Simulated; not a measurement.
# Which method gave which barrier?

Saddle point of CH6BF2N, closed shell (BHF₂ ([F][BH][F]) + CH₅N ([CH3][NH2]) → CH₄BF₂N ([CH3][NH][B]([F])[F]) + H₂; bonds formed: H2–H5; dative contacts that become bonds: B1–N6; bonds broken: B1–H2, H5–N6), PBE0-D4/def2-TZVP structure:

```
atom    x (Å)    y (Å)    z (Å)
  B1   0.0778  -1.0556   0.6631
  H2   1.5303  -1.1068   0.6586
  F3  -0.3083  -1.8773  -0.3329
  F4  -0.2804  -1.3710   1.9252
  H5   1.2070  -0.1519   0.4977
  N6  -0.0004   0.4543   0.3520
  C7  -0.4035   0.9338  -0.9578
  H8  -0.3206   1.0168   1.1283
  H9  -0.0845   1.9672  -1.1043
 H10  -1.4856   0.8723  -1.1048
 H11   0.0681   0.3181  -1.7251
```

Basis: def2-TZVPP, with def2-QZVPP for the basis limit; cores frozen in the correlated methods. B3LYP uses VWN-RPA correlation. Extrapolation: Hartree–Fock as exp(−7.88 √X), correlation as X^−2.97. Four methods, as single points on the PBE0-D4 structures, gave these electronic barriers from the start structure: 40.26, 43.00, 46.12, 54.85 kcal/mol.

(1) The methods were, in alphabetical order, B3LYP-D4, BLYP-D4, CCSD(T), HF. Which gave which? (A judgement: the text doesn't fix the answer.)

No T1 diagnostic of these runs exceeds 0.012.

## Answers

(1) Computed: BLYP-D4 40.26; B3LYP-D4 43.00; CCSD(T) 46.12; HF 54.85 kcal/mol. For comparison, CCSD(T) at an estimated basis limit (MP2 extrapolated from triple and quadruple zeta, plus CCSD(T) − MP2 in triple zeta) gives 45.79 kcal/mol.

The step is the kind of exchange with an N–H group that builds nitride films in atomic layer and chemical vapour deposition.

Labels in which every atom is bracketed show which atoms are joined, not bond orders.

For scale, one of the runs: CCSD(T)/def2-TZVPP, 239 basis functions, launched by `dft run in.yaml --threads 4 --pin off --events-out ev --progress --plain --max-ram 9574MiB`. Hardware: 4 CPU threads of an Arm Neoverse V1, shared host. Wall time 2.9 min; peak host memory 5 GiB.
